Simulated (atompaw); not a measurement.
Logarithmic derivatives: thallium (Tl), PAW (atompaw)

* Element: Tl (Z = 81)
* Generator: atompaw 4.2.0.5
* Type: PAW
* Functional: PBEsol
* Relativity: scalar-relativistic
* Frozen core: [Xe] 4f14
* Valence charge: 13
* Reference configuration: 5d10 6s2 6p1
* Partial waves: 6s (bound): rc 2.65 bohr; 6s channel at -0.1 Ry: rc 2.65 bohr; 6p (bound): rc 2.65 bohr; 6p channel at 4.45 Ry: rc 2.65 bohr; 5d (bound): rc 2.65 bohr; 5d channel at 0.2 Ry: rc 1.60 bohr
* Local potential: bessel scheme, radius 2.00 bohr
* Core correction: smooth core density matched at 2.05 bohr
* Augmentation charge: sinc compensation charge, radius 1.90 bohr; PAW radius 2.65 bohr; waves and projectors: custom rrkj vanderbiltortho

The phase is arctan(r·u′/u) with u = r·R(r), unwrapped; energies in Ry, scanned from -3 to 5 Ry. A pole is an energy at which the radial function vanishes at the test radius. The pseudo phase is shifted by a multiple of π to meet the all-electron one at the reference energy, and phase errors are pseudo minus all-electron; the curves can meet again beyond the range given. Levels narrower than the energy grid can be missing from the lists of poles.

```csv
channel,radius (bohr),reference energy (Ry),"poles, all-electron","poles, pseudo",unbroken range about the reference energy with phases within 0.05 rad,phase error 1 Ry above the reference energy (rad)
s,2.66,-0.71,0.68,"0.67, 3.91",below 2.7,-0.000
p,2.66,-0.17,2.33,2.32,the whole range,-0.002
d,2.66,-1.14,-0.96,-0.96,below 1.8,+0.000
```

Phases in the p channel:

| E (Ry) | all-electron | pseudo |
| --- | --- | --- |
| -3.00 | 1.327 | 1.325 |
| -2.76 | 1.314 | 1.312 |
| -2.52 | 1.298 | 1.296 |
| -2.28 | 1.280 | 1.278 |
| -2.04 | 1.257 | 1.256 |
| -1.80 | 1.230 | 1.228 |
| -1.56 | 1.194 | 1.193 |
| -1.32 | 1.148 | 1.147 |
| -1.08 | 1.084 | 1.083 |
| -0.84 | 0.990 | 0.989 |
| -0.60 | 0.843 | 0.842 |
| -0.36 | 0.590 | 0.590 |
| -0.12 | 0.156 | 0.156 |
| 0.12 | -0.411 | -0.412 |
| 0.36 | -0.850 | -0.852 |
| 0.60 | -1.106 | -1.108 |
| 0.84 | -1.257 | -1.258 |
| 1.08 | -1.353 | -1.354 |
| 1.32 | -1.419 | -1.421 |
| 1.56 | -1.469 | -1.470 |
| 1.80 | -1.507 | -1.509 |
| 2.04 | -1.539 | -1.540 |
| 2.28 | -1.566 | -1.567 |
| 2.52 | -1.589 | -1.590 |
| 2.76 | -1.611 | -1.612 |
| 3.00 | -1.632 | -1.633 |
| 3.24 | -1.652 | -1.652 |
| 3.48 | -1.672 | -1.673 |
| 3.72 | -1.693 | -1.694 |
| 3.96 | -1.716 | -1.716 |
| 4.20 | -1.742 | -1.742 |
| 4.44 | -1.771 | -1.771 |
| 4.68 | -1.807 | -1.807 |
| 4.92 | -1.851 | -1.852 |

The atompaw run behind this needed 12 s of wall time on one thread (processor not recorded).
